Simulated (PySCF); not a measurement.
How the electrostatic solvation energy scales with the dielectric constant

System: trans-ethylamine (C2H7N), singlet, at a GFN2-xTB geometry. Level: M062X/6-31+G* (PySCF). Sums are taken with unrounded values, so a last digit can differ.

IEF-PCM at a fixed geometry gives E(solvent) - E(gas) = -4.94 kcal/mol in dimethylsulfoxide (ε = 46.826). Other solvents: 2-propanol (ε = 19.264), chloroform (ε = 4.7113), toluene (ε = 2.3741).

**Question.** Estimate the other solvents by scaling with f(ε) = (ε - 1)/(2ε + 1) (Onsager, for a dipole).

**Answer.** f = 0.4842 for dimethylsulfoxide; each estimate is -4.94 × f(ε)/0.4842.
| solvent | f(ε) | estimate (kcal/mol) | IEF-PCM run (kcal/mol) |
|---|---|---|---|
| 2-propanol | 0.4621 | -4.71 | -4.67 |
| chloroform | 0.3561 | -3.63 | -3.45 |
| toluene | 0.2390 | -2.44 | -2.22 |
The scaling leaves out higher multipoles, the cavity's shape and the solute's polarisation. Cavity and dispersion terms are in neither column.
